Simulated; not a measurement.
`[F][SnH]([Cl])[O]C(F)(F)F` + H₂S → `[F][SnH]([SH])[Cl]` + `OC(F)(F)F`  (ligand exchange at the Sn–O bond)

Computed with an electronic-structure code on PBE0-D4/def2-TZVP structures; ΔE is electronic, products minus reactants. CCSD(T)/CBS is the MP2 limit (def2-TZVPP, def2-QZVPP) plus CCSD(T) − MP2 in def2-TZVPP, frozen cores. This one scheme is used for every species. DFT in def2-TZVPP. B3LYP here is the variant with VWN-RPA as its local correlation; programs differ in this. Elements past krypton have def2 core potentials. For Sn outer-core shells are correlated without core-valence functions, which leaves a few kJ/mol of doubt a bond. One conformer a species, not always the lowest.

```
             level  ΔE (kcal/mol)  difference from CCSD(T)/CBS
            PBE-D4          -10.2                         -2.2
           PBE0-D4          -10.8                         -2.8
           ωB97X-V           -7.5                          0.5
            B2PLYP           -8.7                         -0.7
            r2SCAN           -9.2                         -1.2
              PBE0          -11.4                         -3.4
             B3LYP           -9.4                         -1.4
     HF/def2-TZVPP           -8.3                         -0.3
    MP2/def2-TZVPP           -8.9                         -0.9
SCS-MP2/def2-TZVPP           -7.8                          0.2
   CCSD/def2-TZVPP           -7.7                          0.3
CCSD(T)/def2-TZVPP           -7.6                          0.4
     HF/def2-QZVPP           -7.7                          0.3
    MP2/def2-QZVPP           -8.9                         -0.9
SCS-MP2/def2-QZVPP           -7.8                          0.2
      HF/CBS(def2)           -7.6                          0.4
       CCSD(T)/CBS           -8.0                            0
```

Largest T1 diagnostic among the species: 0.013.

The D4 term adds +1.0 kcal/mol with B3LYP and +0.6 kcal/mol with PBE0; it sums over pairs of atoms, weighted by their polarisabilities, and B3LYP, whose exchange is more repulsive, gets the larger term.

CCSD(T)/CBS has its own doubt, a few kJ/mol and more with outer-core shells, so smaller differences from it don't rank the levels.

Wall times of runs on species here (3 to 9 atoms): PBE-D4/def2-TZVPP single point (4 runs), 0.2 to 3.3 s each on 2 threads, plus one NVIDIA H100 GPU for one of the runs; wB97X-V/def2-TZVPP single point (4 runs), 0.45 to 7.5 s each on 2 threads, plus one NVIDIA H100 GPU for one of the runs; MP2/def2-QZVPP single point (3 runs), 4.9 to 19 s each on 2 threads, plus one NVIDIA H100 GPU for one of the runs; PBE0-D4/def2-TZVP vibrational analysis (3 runs), 2.9 to 89 s each on 2 threads. The processor was AMD EPYC 7R13 (where recorded). Some hosts and some GPUs were shared with other jobs. The program was a development build.
